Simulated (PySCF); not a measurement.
The vertical singlet excitations below were computed for one of the candidates. Method used: TDDFT B3LYP/def2-SVPD, vertical, gas phase, core orbitals frozen in the response (PySCF 2.14.0, density-fitted response routines). Geometries: GFN2-xTB, one conformer each.

```
state  λ (nm)       f
   S1   209.9  0.0090
   S2   198.4   0.092
   S3   192.5  0.0094
   S4   185.9   0.055
   S5   177.3   0.027
   S6   175.2   0.025
   S7   172.8  0.0015
   S8   171.7   0.038
```

Problem. Which candidate is it? All have the formula C5H8ClFSi.
A. `F[C@@H]1C=CCC[Si@@H]1Cl`
B. `C=C1C[Si@@H](CCl)[C@H]1F`
C. `C=C1C[C@@H]([SiH2]Cl)[C@H]1F`

Solution. A. Its S1 lies at 5.91 eV; the nearest of the others has S1 at 6.24 eV. S1 is HOMO→LUMO+1 (64%), HOMO→LUMO (34%). Löwdin shares by element: HOMO carbon 66% or more, silicon 7% (atoms not listed hold the other 28%); LUMO carbon 66% or more (atoms not listed hold the other 34%). At the same level the other candidates give, for their lowest levels:
- `C=C1C[Si@@H](CCl)[C@H]1F`: 224 nm (f 0.034); 205 nm (f 0.007); 197 nm (f 0.183); 195 nm (f 0.039); 188 nm (f 0.009); T1 4.05 eV; HOMO -7.20, LUMO -0.96 eV
- `C=C1C[C@@H]([SiH2]Cl)[C@H]1F`: 199 nm (f 0.095); 184 nm (f 0.010); 181 nm (f 0.119); 178 nm (f 0.007); 174 nm (f 0.084); T1 4.20 eV; HOMO -7.52, LUMO -0.89 eV
Triplets come from the Tamm–Dancoff approximation.

Cost: 3 timed runs behind this (TDDFT B3LYP/def2-SVPD; inputs of 16 atoms) needed 57 s to 3.1 min of wall time each, on one thread of Arm Neoverse V2 or Intel Xeon at 2.5 GHz. The hosts were shared with other jobs, which can slow a run.
